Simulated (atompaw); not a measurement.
## Building the PAW (atompaw) potential for C (PBE, scalar-relativistic).

atompaw 4.2.0.5 was run on this input:

```
C 6
GGA-PBE scalarrelativistic loggrid 1500 logderivrange -3 5 201
2 2 0 0 0 0
2 1 2
0 0 0
c
v
v
2
3.00 2.15 2.80 2.10
y
0.25
n
y
0.25
n
y
0.1
y
2.1
n
custom polynom vanderbiltortho sinc
3 -0.5 troulliermartins
3.00
1.00
3.00
3.00
3.00
3.00
PWSCFOUT
UPFDX 0.0125d0 UPFXMIN -7.d0 UPFZMESH 6.d0
END
```

Command:

```bash
atompaw < C.input > C.log
```

The program printed (summary file):

```
Completed calculations for C (AE)

 Exchange-correlation type: GGA, Perdew-Burke-Ernzerhof

 Radial integration grid is logarithmic
 r0 =   1.2320561E-03 h =   7.3923368E-03   n =      1500 rmax =   8.0000000E+01

 Scalar relativistic calculation

 AEatom converged in  29 iterations
   nz     =   6.00
   delta  =       9.256808148610E-17

 All Electron Orbital energies:
  n  l      occupancy      energy
  1  0      2.0000000E+00 -2.0093082E+01
  2  0      2.0000000E+00 -1.0106695E+00
  2  1      2.0000000E+00 -3.8847583E-01

 Total energy
   Total                    :      -75.52962648694758

 ---
 Completed calculations for C (SC)

 Exchange-correlation type: GGA, Perdew-Burke-Ernzerhof

 Radial integration grid is logarithmic
 r0 =   1.2320561E-03 h =   7.3923368E-03   n =      1500 rmax =   8.0000000E+01

 Scalar relativistic calculation

 SCatom converged in   1 iterations
   nz     =   6.00
   delta  =       2.165560395065E-17

 Valence Electron Orbital energies:
  n  l      occupancy      energy
   2  0      2.0000000E+00 -1.0106695E+00
   2  1      2.0000000E+00 -3.8847583E-01

 Total energy
   Total                    :      -75.52962648798879
   Valence                  :      -17.76542050414087

 PAW parameters:
       lmax =            2
         rc =    3.0024668247244426
        irc =         1056
   rc_shape =    2.1524723364451468
    rc_vloc =    2.8091303864376784
    rc_core =    2.1052353353616957
   Vloc: Norm-conserving Troullier-Martins with l= 3;e=  -5.0000E-01
   Projector type: polynomial pseudization + Vanderbilt ortho.
   Sinc^2 compensation charge shape zeroed at   2.1525E+00

 Number of basis functions     6
 No.   n  nodes  l      Energy         Cp coeff         Occ
  1    2    1    0   -0.1010670E+01 -0.7661630E+01  0.2000000E+01
  2  999    2    0    0.2500000E+00 -0.4941501E+01  0.0000000E+00
  3    2    0    1   -0.3884758E+00 -0.5198546E+02  0.2000000E+01
  4  999    1    1    0.2500000E+00 -0.2480775E+02  0.0000000E+00
  5  999    0    2    0.1000000E+00 -0.9672910E+02  0.0000000E+00
  6  999    1    2    0.2100000E+01 -0.1873979E+00  0.0000000E+00

 Eigenvalues of overlap operator (in the basis of projectors):
    1        5.43600592E-02
    2        1.57519071E+00
    3        2.51051044E+00
    4        4.41241101E+01
    5        5.21589455E+01
    6        9.90950703E+01

 Orbital leakage outside PAW augmentation regions
   orb  is_core?  %out_of_sphere
   1 0    T           0.00
   2 0    F           4.30
   2 1    F          11.57

 Summary of PAW energies
   Total valence energy     :    -17.76542110289997
   Smooth energy            :      1.85814279207924
   One center               :    -19.62356389497921
   Smooth kinetic           :      2.34309555640612
   Vloc energy              :      0.01514159773057
   Smooth exch-corr         :     -1.48822253053132
   One-center xc            :     -8.66746918730619
```

The run took about 1.9 s on one core of a shared server CPU.
